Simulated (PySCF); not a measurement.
C₆H₆O₂Si.
Bonds: O1–C2 (double), C2–C3, C3–C4 (double), C4–C5, C5–Si6, C5–C7 (double), C7–C8, C8–O9 (double), C2–C8. Hydrogens: H10 on C3; H11 on C4; H12, H13, H14 on Si6; H15 on C7.

Computed by this run: PBE0/def2-SV(P) geometry optimisation, gas phase (PySCF); density fitting, grid level 1; the optimiser is geomeTRIC in internal coordinates, started from a GFN2-xTB structure.

Geometry at step 0:
```
atom  x, y, z in Å
O1     -3.4740   -0.2212    0.1561
C2     -2.2684   -0.1376    0.0785
C3     -1.4135   -1.2447   -0.3526
C4     -0.0771   -1.1347   -0.3857
C5      0.6234    0.0752   -0.0083
Si6     2.5194    0.0744   -0.0886
C7     -0.0855    1.1522    0.3841
C8     -1.5466    1.1738    0.4441
O9     -2.1804    2.1589    0.7553
H10    -1.9207   -2.1575   -0.6323
H11     0.5277   -1.9741   -0.7020
H12     3.0043    1.3701    0.3752
H13     2.8993   -0.1795   -1.4794
H14     2.9824   -1.0203    0.7666
H15     0.4052    2.0730    0.6673
```

Question: What forces act on the atoms?

Answer: 
```
atom  Fx (eV/Å)  Fy (eV/Å)  Fz (eV/Å)
  O1      0.166      0.031     -0.018
  C2     -0.260      0.099      0.058
  C3     -0.272     -0.107     -0.009
  C4     -0.076     -0.079     -0.030
  C5      0.514      0.166      0.040
 Si6     -1.002      0.054      0.068
  C7      0.195      0.302      0.080
  C8     -0.433      0.172      0.056
  O9      0.134     -0.189     -0.054
 H10     -0.225     -0.427     -0.129
 H11      0.170     -0.512     -0.181
 H12      0.309      0.589      0.209
 H13      0.280     -0.128     -0.596
 H14      0.327     -0.467      0.347
 H15      0.173      0.497      0.160
```

The largest, 1.01 eV/Å, acts on Si6; the rms over all components is 0.305 eV/Å. The forces sum to zero within rounding, as they must for an isolated molecule in no field.

Question: Give the force on Si6 in Eh/bohr and in nN.

Answer: 1.006 eV/Å ÷ 51.422 = 0.01956 Eh/bohr, and 1.006 eV/Å × 1.602 = 1.61 nN.

Question: How far is this geometry from the end of the optimisation?

Answer: 0.083 eV above it, and 0.051 Å rms away after alignment. The bonds farthest from their final lengths, with half the difference of the two atoms' forces along the bond (positive lengthens):

```csv
bond,now (Å),final (Å),force along bond (eV/Å)
Si6–H12,1.459,1.494,+0.48
Si6–H13,1.464,1.498,+0.50
Si6–H14,1.464,1.498,+0.49
C4–C5,1.448,1.471,+0.25
C4–H11,1.082,1.097,+0.26
C7–H15,1.081,1.095,+0.09
```

The angle farthest from its final value is C5–Si6–H14, 106.9° against 109.4°.

Of the 6 listed bonds off by 0.010 Å or more, this force points towards the final length in 6.

What follows is the cost of the whole optimisation. Hardware: one thread, Arm Neoverse V1 (aarch64) (shared host). Cost: 61 s wall, 0.61 GiB resident at most.
